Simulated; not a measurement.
Input (r2SCAN/def2-TZVP):

Input:
```yaml
crystal:
  periodic: [false, false, false]
  atoms:
    - {symbol: Si, position_ang: [-0.00000000, -0.00000000, -1.18991524]}
    - {symbol: C, position_ang: [0.00000000, 0.00000000, 0.65490404]}
    - {symbol: N, position_ang: [0.00000000, 0.00000000, 1.81848417]}
basis:
  gaussian:
    orbitals: def2-TZVP
hamiltonian:
  xc: {name: r2SCAN}
magnetization: {spin_polarized: true, initial_magnetization: 1}
relax: {f_tol: 0.003, max_steps: 100}
```

Output:

```
Functional definition: r2SCAN
integrals: 0.02 GiB planned
587 factors; their error is unknown
mean field: 0.29 GiB planned
mean field evaluation 1: about -10390.2611 eV, gradient 4.3e1 eV
mean field evaluation 2: about -10242.2826 eV, gradient 1.3e2 eV
mean field evaluation 4: about -10396.5879 eV, gradient 3.0e1 eV
mean field evaluation 8: about -10400.5234 eV, gradient 6.5e-2 eV
mean field evaluation 16: about -10400.5191 eV, gradient 8.0e-4 eV
mean field evaluation 32: about -10400.2974 eV, gradient 1.5e0 eV
mean field -10400.51907672 eV, -382.2120263445 hartree, gradient 3.8e-5 eV, S^2 0.764360; 2 other end points of the search recorded, 0 dependent functions left out
the calculation of the forces begins
reference -10400.51908684 eV, -382.2120267165 hartree; 14, 13 occupied and 85, 86 virtual orbitals, 587 factors
relax step   1: F+E_penalty+E_count = -10400.51907672 eV  Δ(F+E_penalty+E_count) = +0.000e0 eV  max|allowed force component| = 7.046e-1 eV/Å  Δτ_max = 0.0000 Å  (81 SCF iters, accepted)
these checks for a lower state are left out or cut short: starts, cluster_reference, orbital_swaps, neighbouring_geometries, increment
integrals: 0.02 GiB planned
587 factors; their error is unknown
mean field: 0.29 GiB planned
mean field -10400.52107060 eV, -382.2120996183 hartree, gradient 2.2e-5 eV, S^2 0.764586; 0 other end points of the search recorded, 0 dependent functions left out
the calculation of the forces begins
reference -10400.52108072 eV, -382.2120999902 hartree; 14, 13 occupied and 85, 86 virtual orbitals, 587 factors
relax step   2: F+E_penalty+E_count = -10400.52107060 eV  Δ(F+E_penalty+E_count) = -1.994e-3 eV  max|allowed force component| = 1.510e-1 eV/Å  Δτ_max = 0.0031 Å  (46 SCF iters, accepted)
these checks for a lower state are left out or cut short: starts, cluster_reference, orbital_swaps, neighbouring_geometries, increment
integrals: 0.02 GiB planned
587 factors; their error is unknown
mean field: 0.29 GiB planned
mean field -10400.52145033 eV, -382.2121135730 hartree, gradient 2.0e-5 eV, S^2 0.764680; 0 other end points of the search recorded, 0 dependent functions left out
the calculation of the forces begins
reference -10400.52146044 eV, -382.2121139446 hartree; 14, 13 occupied and 85, 86 virtual orbitals, 587 factors
relax step   3: F+E_penalty+E_count = -10400.52145033 eV  Δ(F+E_penalty+E_count) = -3.797e-4 eV  max|allowed force component| = 6.081e-3 eV/Å  Δτ_max = 0.0045 Å  (46 SCF iters, accepted)
these checks for a lower state are left out or cut short: starts, cluster_reference, orbital_swaps, neighbouring_geometries, increment
integrals: 0.02 GiB planned
587 factors; their error is unknown
mean field: 0.29 GiB planned
mean field -10400.52145148 eV, -382.2121136151 hartree, gradient 3.7e-5 eV, S^2 0.764678; 0 other end points of the search recorded, 0 dependent functions left out
the calculation of the forces begins
reference -10400.52146159 eV, -382.2121139868 hartree; 14, 13 occupied and 85, 86 virtual orbitals, 587 factors
relax step   4: F+E_penalty+E_count = -10400.52145148 eV  Δ(F+E_penalty+E_count) = -1.146e-6 eV  max|allowed force component| = 4.275e-5 eV/Å  Δτ_max = 0.0002 Å  (32 SCF iters, accepted)
integrals: 0.02 GiB planned
587 factors; their error is unknown
mean field: 0.29 GiB planned
mean field evaluation 64: about -10400.4515 eV, gradient 3.0e0 eV
mean field -10400.52145148 eV, -382.2121136151 hartree, gradient 3.7e-5 eV, S^2 0.764678; 3 other end points of the search recorded, 0 dependent functions left out
the calculation of the forces begins
reference -10400.52146159 eV, -382.2121139868 hartree; 14, 13 occupied and 85, 86 virtual orbitals, 587 factors
Total energy: -10400.52146159 eV, -382.2121139868 hartree
Atom 0 at    -0.000000    -0.000000    -1.184195 Å, force    -0.000000     0.000000     0.000024 eV/Å
Atom 1 at     0.000000     0.000000     0.649389 Å, force     0.000000    -0.000000     0.000018 eV/Å
Atom 2 at    -0.000000    -0.000000     1.818279 Å, force    -0.000000     0.000000    -0.000043 eV/Å
Dipole moment:     0.000000    -0.000000    -0.602101 e Å
```
